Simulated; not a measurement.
The numbers below are computed, except where a source is named.
Correlation energies from several functionals, in hartree. Species: Rg [Rn] 5f14 6d10 7s1; Ir4+ [Xe] 4f14 5d5; Mo [Kr] 4d5 5s1; As4+ [Ar] 3d10 4s1; Tc [Kr] 4d5 5s2. Code: a radial shooting solver on a logarithmic mesh with Libxc functionals. Model: non-relativistic Kohn-Sham, r2SCAN, spin-polarised, spherical densities, point nucleus; meta-GGA in the generalised Kohn-Sham scheme. Every spin shell is full or empty, so the densities are truly spherical. Functionals are evaluated on that one density, not self-consistently.

| functional | Rg | Ir4+ | Mo | As4+ | Tc |
|---|---|---|---|---|---|
| PW92 | -12.087 | -7.7169 | -3.8160 | -2.7573 | -3.9358 |
| VWN5 | -12.133 | -7.7494 | -3.8336 | -2.7706 | -3.9538 |
| PZ | -12.104 | -7.7164 | -3.8086 | -2.7532 | -3.9280 |
| Wigner | -6.0202 | -3.8769 | -2.0735 | -1.5404 | -2.1779 |
| Chachiyo | -11.968 | -7.6289 | -3.7600 | -2.7185 | -3.8766 |
| PBE | -7.3524 | -4.5071 | -2.0834 | -1.4474 | -2.1464 |
| LYP | -6.1978 | -3.9842 | -1.9999 | -1.4515 | -2.0766 |
| AM05 | -11.470 | -7.2733 | -3.5438 | -2.5476 | -3.6534 |
| r2SCAN | -7.3959 | -4.5433 | -2.1029 | -1.4560 | -2.1743 |
| Tao-Mo | -7.2239 | -4.4041 | -2.0002 | -1.3839 | -2.0637 |

Cost: 5 timed runs behind this took 0.16 to 0.37 s of wall time each (median 0.23 s), on one thread (processor not recorded).
